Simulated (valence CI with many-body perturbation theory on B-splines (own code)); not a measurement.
Results of a calculation; reference values are marked as such.
**Lr XXXII: magnetic and hyperfine properties of the levels**

Level of theory: configuration interaction combined with many-body perturbation theory (CI+MBPT): four valence electrons over a frozen Dirac-Fock core [Xe] 4f14, a basis of 7 s, 7 p, 8 d, 6 f, 4 g, 1 h functions for each j, with the one-electron correlation potential Σ1 (screened to all orders), the two-electron term Σ2, the three-electron term Σ3, Breit, model QED; selected single and double excitations, second order for the rest, scaled by the run's own slope (own B-spline code, finite nucleus).

No measured spectrum was set against this ion. As an estimate, large intervals hold to a few tenths of a per cent, small ones and those within an open d or f shell to about a per cent. The list stops below the first excitations out of the core.

A/g_I is the dipole constant over the nuclear g factor μ/I (μ in nuclear magnetons, uniformly magnetised nucleus), B/Q the quadrupole constant per barn. Both hold the static response of the core; the bare values leave it out. Large factors of s and p1/2 electrons are usually good to 5 to 10 %; those of open d and f shells near neutrality can be off by tens of per cent, and small factors of p3/2, d and f electrons come from cancelling terms and can be off by a factor of two or in sign, in half-filled shells by more. B is blank for J = 1/2, where it vanishes, and for nearly pure S terms. Energies count from the lowest level. Levels with J = 0 are left out.

Levels are named by their leading jj configuration (3d3/2^4 stands for four electrons in 3d with j = 3/2), which in mixed levels can hold well under half, so a name can repeat and another be missing. Letters in brackets count levels of one name in rising energy.

```tsv
Level	E (eV)	g	A/g_I (MHz)	A/g_I bare	B/Q (MHz/b)	B/Q bare
(5d3/2^3 5d5/2) J=1	20.554	1.498	-6070	-2570	4320	3810
(5d3/2^3 5d5/2) J=4	24.189	1.063	13100	14200	-826	-1490
(5d3/2^3 5d5/2) J=2	24.788	1.195	7560	9460	17100	15700
(5d3/2^3 5d5/2) J=3	25.656	1.111	11300	12800	13300	11900
(5d3/2^2 5d5/2^2) J=2 [a]	43.639	1.315	318	2440	8910	8200
(5d3/2^2 5d5/2^2) J=4 [a]	44.684	1.145	9600	11200	-7900	-7680
(5d3/2^2 5d5/2^2) J=3 [a]	44.949	1.191	6930	8630	2470	2200
(5d3/2^2 5d5/2^2) J=5	46.309	1.087	11600	12700	12600	11300
(5d3/2^2 5d5/2^2) J=1	47.363	1.058	14300	15500	2650	2300
(5d3/2^2 5d5/2^2) J=6	47.396	1.073	12500	13600	16100	14400
(5d3/2^2 5d5/2^2) J=3 [b]	48.262	1.060	13700	14900	2870	2590
(5d3/2^2 5d5/2^2) J=4 [b]	48.699	1.036	13800	14700	-2760	-2270
(5d3/2^2 5d5/2^2) J=2 [b]	48.945	1.075	12400	13500	7900	7180
(5d3/2^2 5d5/2^2) J=2 [c]	52.382	0.975	17400	18100	-3150	-3030
(5d3/2^2 5d5/2^2) J=4 [c]	53.650	1.182	7970	9760	25000	22800
(5d3/2^2 5d5/2^2) J=2 [d]	56.986	1.102	11900	13300	-9930	-8870
(5d3/2 5d5/2^3) J=4 [a]	67.848	1.179	7300	8880	-16300	-15000
(5d3/2 5d5/2^3) J=3 [a]	68.073	1.220	4660	6310	2900	2940
(5d3/2 5d5/2^3) J=1 [a]	69.420	1.033	11700	12000	5430	4700
(5d3/2 5d5/2^3) J=5	70.069	1.141	9450	10900	-10200	-9480
(5d3/2 5d5/2^3) J=6	70.423	1.088	11400	12500	20800	19300
(5d3/2 5d5/2^3) J=2 [a]	72.010	1.062	13300	14400	11500	10100
(5d3/2 5d5/2^3) J=3 [b]	72.629	1.090	11500	12700	3970	4090
(5d3/2 5d5/2^3) J=1 [b]	76.275	1.401	-983	2200	-10400	-9280
(5d3/2 5d5/2^3) J=3 [c]	76.464	1.061	12800	13800	20100	18000
(5d3/2 5d5/2^3) J=4 [b]	76.848	1.054	13000	14000	20100	18600
(5d3/2 5d5/2^3) J=2 [b]	77.572	1.122	10400	11800	-27100	-24600
(5d5/2^4) J=4	93.824	1.172	7370	8860	-16900	-15100
(5d5/2^4) J=2	96.236	1.132	8120	9160	12400	11100
```

Cost: the run behind this took 2.5 min (wall time) on one thread of Intel Xeon at 2.3 GHz. The host was shared, so the time is rough.
